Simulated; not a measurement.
Reactions of `C[B]([GeH3])[AlH][F]`.

Computed with an electronic-structure code on PBE0-D4/def2-TZVP structures; ΔE is electronic, products minus reactants. CBS: MP2 limit from def2 TZ/QZ plus the TZ coupled-cluster correction, frozen cores. This one scheme is used for every species. DFT in def2-TZVPP. Open shells (•) are unrestricted, without spin–orbit coupling. For Ge, Se outer-core shells are correlated without core-valence functions, which leaves a few kJ/mol of doubt a bond. Scalar relativity is left out up to krypton. One conformer a species, not always the lowest. Close contacts that the SMILES don't draw, and that count in the energies: Al···F 2.07 Å in `CC(F)[BH][AlH2]`.

```
                                                                                                            reaction  CCSD(T)/CBS(def2) (kJ/mol)
                                           `C[B]([GeH3])[AlH][F]` + `COC(C)C` → `CC(C)[O][AlH][F]` + `C[B](C)[GeH3]`                           ?
`C[B]([GeH3])[AlH][F]` + `[GeH3][GeH2][GeH2][GeH2][GeH3]` → `C[BH][AlH][F]` + `[GeH3][GeH2][GeH2][GeH2][GeH2][GeH3]`                           ?
                                                                `C[B]([GeH3])[AlH][F]` → `[F][AlH]`• + `C[B][GeH3]`•                         318
                                       `C[B]([GeH3])[AlH][F]` + `FC[SiH3]` → `[F][AlH][CH2][SiH3]` + `C[B](F)[GeH3]`                        -303
                                         `C[B]([GeH3])[AlH][F]` + `C#C[SeH]` → `C[B]([GeH3])[SeH]` + `C#[C][AlH][F]`                        -234
                             `C[B]([GeH3])[AlH][F]` + `[AlH2][S][SiH3]` → `C[B]([AlH2])[GeH3]` + `[F][AlH][S][SiH3]`                           5
                                                   `C[B]([GeH3])[AlH][F]` + `C=N` → `N=[CH][AlH][F]` + `C[BH][GeH3]`                           ?
                                   `C[B]([GeH3])[AlH][F]` + `CN(C)[SiH3]` → `C[N]([SiH3])[AlH][F]` + `C[B](C)[GeH3]`                        -207
                                  `C[B]([GeH3])[AlH][F]` + `CC[BH][AlH2]` → `C[B]([AlH2])[GeH3]` + `CC(F)[BH][AlH2]`                         247
                                 `C[B]([GeH3])[AlH][F]` + `O[SiH2][AlH2]` → `O[SiH2][AlH][F]` + `C[B]([AlH2])[GeH3]`                           1
```

Q: Fill in the missing values. (An estimate is asked.)

A: Computed: `C[B]([GeH3])[AlH][F]` + `COC(C)C` → `CC(C)[O][AlH][F]` + `C[B](C)[GeH3]`: -262.0 kJ/mol; `C[B]([GeH3])[AlH][F]` + `[GeH3][GeH2][GeH2][GeH2][GeH3]` → `C[BH][AlH][F]` + `[GeH3][GeH2][GeH2][GeH2][GeH2][GeH3]`: -39.1 kJ/mol; `C[B]([GeH3])[AlH][F]` + `C=N` → `N=[CH][AlH][F]` + `C[BH][GeH3]`: -14.0 kJ/mol.

Largest T1 diagnostic: 0.016, for `[F][AlH]`•.

Wall-clock times of runs on species here (3 to 20 atoms): PBE0-D4/def2-TZVPP single point (27 runs), 0.75 to 6 s each on 2 to 11 threads, plus one NVIDIA H100 GPU for 3 of the runs; PBE0-D4/def2-TZVP relaxation (27 runs), 2.5 s to 2.3 min each on 2 to 11 threads, plus one NVIDIA H100 GPU for 3 of the runs; CCSD(T)/def2-TZVPP single point (27 runs), 1.6 s to 14 min each on 2 to 11 threads, plus one NVIDIA H100 GPU for 3 of the runs; PBE0-D4/def2-TZVP vibrational analysis (22 runs), 4.2 s to 4.2 min each on 2 to 4 threads, plus one NVIDIA H100 GPU for one of the runs. They ran on various AMD EPYC, Arm Neoverse and Intel Xeon processors (where recorded). Some hosts and some GPUs were shared with other jobs. The program was a development build.
